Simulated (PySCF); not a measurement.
C₆H₅ (SMILES [c-]1ccccc1), charge -1, singlet, geometry from GFN2-xTB (in this run its highest filled SCF level lies above zero, so its values depend strongly on the basis, on diffuse functions most of all); BHANDHLYP/6-31G (PySCF).

Starting point, a job that works:

Here is a job for PySCF.
```python
from pyscf import gto, scf, dft

mol = gto.Mole()
mol.atom = '''
    C     0.00690819    1.54777118    0.00199343
    C     1.16925305    0.73610076    0.00939670
    C     1.18786957   -0.64949523    0.00779185
    C    -0.00604381   -1.35410703   -0.00174400
    C    -1.19361984   -0.63884368   -0.00945115
    C    -1.16263559    0.74653047   -0.00748717
    H     2.14558513    1.24182245    0.01710623
    H     2.13385969   -1.20186044    0.01395299
    H    -0.01091701   -2.44594132   -0.00315022
    H    -2.14450285   -1.18272485   -0.01702418
    H    -2.13441439    1.26096536   -0.01388279
'''
mol.basis = '6-31g'
mol.charge = -1
mol.verbose = 4
mol.build()

mf = dft.RKS(mol)
mf.xc = 'bhandhlyp'
mf.kernel()
```

It converges to -231.35374 Eh.

Edit:
```diff
 mf = dft.RKS(mol)
-mf.xc = 'bhandhlyp'
+mf.xc = '0.5*HF + B88, LYP'
 mf.kernel()
```

Q: Predict the outcome of the edited job.

A: The exchange weights add up to more than one. The run ends without an error, but with the wrong result: -248.09577 Eh against -231.35374 Eh for the correct input (-16.74 Eh). Signs: functional in use 0.5*HF + B88, LYP in place of bhandhlyp.

Edit:
```diff
 mf = dft.RKS(mol)
-mf.xc = 'bhandhlyp'
+mf = mf.define_xc_('0.5*HF + 0.5*B88, LYP', xctype='GGA')
 mf.kernel()
```

Q: What happens when this is run?

A: The hybrid was given through define_xc_ with an HF term. The run ends without an error, but the exact-exchange term is dropped: -214.96774 Eh against -231.35374 Eh for the correct input.
